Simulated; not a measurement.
All-electron atom: La XXXIII in [Ne] 3p6 3d7 4f2 (not the ground configuration). All-electron calculation, scalar-relativistic Kohn-Sham, PBE, spin-unpolarised, spherical densities, point nucleus. Program: a radial shooting solver on a logarithmic mesh with Libxc functionals.

Normalised radial functions P(r) = r R(r), r in bohr:

```
   r/bohr * 2s, o 3s, + 4f (the largest magnitude, 3.21, reaches the edge; | marks zero, & curves that meet)
 0.001124                             + o*
 0.001267                             + o *
 0.001429                             + o *
 0.001611                             + o  *
 0.001816                             + o  *
 0.002048                             +  o  *
 0.002309                             +  o  *
 0.002603                             +  o   *
 0.002935                             +  o   *
 0.003309                             +   o   *
 0.003731                             +   o    *
 0.004207                             +   o    *
 0.004743                             +    o    *
 0.005348                             +    o     *
 0.006078                             +    o      *
 0.006853                             +     o     *
 0.007726                             +     o      *
 0.008711                             +     o      *
 0.009822                             +     o       *
  0.01107                             +      o      *
  0.01249                             +     o       *
  0.01408                             +     o       *
  0.01587                             +     o      *
   0.0179                             +    o      *
  0.02018                             +    o     *
  0.02275                             +   o    *
  0.02565                             +  o  *
  0.02892                             +o *
  0.03261                            o&
  0.03677                         *o  +
  0.04146                     *   o   +
  0.04674                 *     o     +
   0.0527             *       o       +
  0.05942         *         o         +
    0.067      *           o          +
  0.07554   *              o          +
  0.08517  *                o         |+
  0.09603  *                  o       |+
   0.1083   *                    o    |+
   0.1221      *                    o | +
   0.1376         *                   | +o
   0.1552            *                |  +   o
    0.175                *            |   +       o
   0.1973                    *        |     +        o
   0.2224                       *     |      +          o
   0.2508                         *   |       +          o
    0.285                           * |         +       o
   0.3214                            *|          +    o
   0.3624                             *           +o
   0.4086                             *         o  +
   0.4606                             *      o     +
   0.5194                             *   o       +
   0.5856                             * o        +
   0.6603                             *o       +
   0.7444                             &      +
   0.8394                             &    +
   0.9464                             &  +
    1.067                             & +
    1.203                             &+
    1.356                             &
    1.529                             &
    1.724                             &
```

2s: eigenvalue -7581.5 eV, 1 radial node at r = 0.0327 bohr, <r> = 0.107 bohr, 90 % of the charge inside 0.165 bohr. 3s (empty): eigenvalue -2557.7 eV, 2 radial nodes at r = 0.0312, 0.128 bohr, <r> = 0.272 bohr, 90 % of the charge inside 0.397 bohr. 4f: eigenvalue -960.24 eV, 0 radial nodes, <r> = 0.497 bohr, 90 % of the charge inside 0.730 bohr.

Run time: the calculation behind this took 0.12 s on one thread (processor not recorded).
